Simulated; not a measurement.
Results of a calculation; reference values are marked as such.
The table gives one normalised radial function P(r) = r R(r) (large component) of Am2+ in [Rn] 5f6.75 6d0.25 (r in bohr). Level of theory: Dirac Kohn-Sham, PBE, spin-unpolarised, spherical densities, point nucleus; open shells fill j = l - 1/2 first (a radial shooting solver on a logarithmic mesh with Libxc functionals).

r            P
0.0006225   0.0006
0.0007247   0.0007
0.0008504   0.0010
0.000998    0.0013
0.001162    0.0017
0.001363    0.0023
0.0016      0.0031
0.001863    0.0041
0.002186    0.0054
0.002565    0.0072
0.00301     0.0095
0.003504    0.0124
0.004112    0.0162
0.004826    0.0211
0.005618    0.0270
0.006593    0.0347
0.007737    0.0442
0.009007    0.0552
0.01057     0.0687
0.0124      0.0844
0.01444     0.1008
0.01695     0.1189
0.01989     0.1365
0.02315     0.1507
0.02717     0.1600
0.03188     0.1598
0.03711     0.1470
0.04355     0.1165
0.05111     0.0666
0.0595      0.0027
0.06982    -0.0755
0.08194    -0.1516
0.09616    -0.2067
0.1119     -0.2199
0.1314     -0.1770
0.1542     -0.0732
0.1795      0.0643
0.2106      0.2096
0.2471      0.3006
0.2877      0.2921
0.3376      0.1659
0.3962     -0.0510
0.4613     -0.2733
0.5413     -0.4333
0.6352     -0.4413
0.7395     -0.2850
0.8678      0.0125
1.018       0.3594
1.186       0.6460
1.391       0.8341
1.633       0.8794
1.901       0.8048
2.23        0.6455
2.618       0.4570
3.072       0.2850
3.576       0.1604
4.196       0.0753
4.924       0.0296
5.733       0.0100
6.728       0.0025
7.895       0.0005
9.191       0.0001
10.79       0.0000

Which n and l does it have? It may be an empty orbital.

Answer. n = 6, l = 1: the number of nodes gives n - l - 1 = 4, the rise at small r points to l (this Dirac orbital starts as r^gamma with gamma = sqrt((l + 1)^2 - (Z/c)^2) = 1.88; the j = 3/2 orbital of l + 1 starts with the same power, but with a smaller coefficient, and then steepens), and the extent must fit the shell. The curve is that of 6p3/2; the two j differ most near the nucleus, where j = l - 1/2 has the larger amplitude, and in heavy atoms j = l - 1/2 is also the more compact. 6p3/2: eigenvalue -34.301 eV, 4 radial nodes at r = 0.0598, 0.168, 0.383, 0.863 bohr, <r> = 1.80 bohr, 90 % of the charge inside 2.60 bohr.

Run time: the run behind this took 0.34 s of wall time on one thread (processor not recorded).
